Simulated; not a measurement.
Correlation energies from several functionals, in hartree. Species: Bh [Rn] 5f14 6d5 7s2; F2+ [He] 2s2 2p3; Yb [Xe] 4f14 6s2. All-electron calculation, non-relativistic Kohn-Sham, r2SCAN, spin-polarised, spherical densities, point nucleus; meta-GGA in the generalised Kohn-Sham scheme. Program: a radial shooting solver on a logarithmic mesh with Libxc functionals. Every spin shell is full or empty, so the densities are truly spherical. Functionals are evaluated on that one density, not self-consistently.

functional       Bh       F2+       Yb
PW92        -11.541  -0.48664  -7.1103
VWN5        -11.586  -0.48946  -7.1399
PZ          -11.552  -0.47847  -7.1138
PBE         -6.9797  -0.19464  -4.1299
PBEsol      -7.7621  -0.23497  -4.6370
P86         -7.8103  -0.21465  -4.6553
PW91        -7.4608  -0.21830  -4.4375
OP (B88)    -5.8161  -0.22075  -3.6472
r2SCAN      -7.0476  -0.19706  -4.2132

Timing: 3 timed runs behind this took 0.06 to 0.27 s of wall time each, on one thread (processor not recorded).
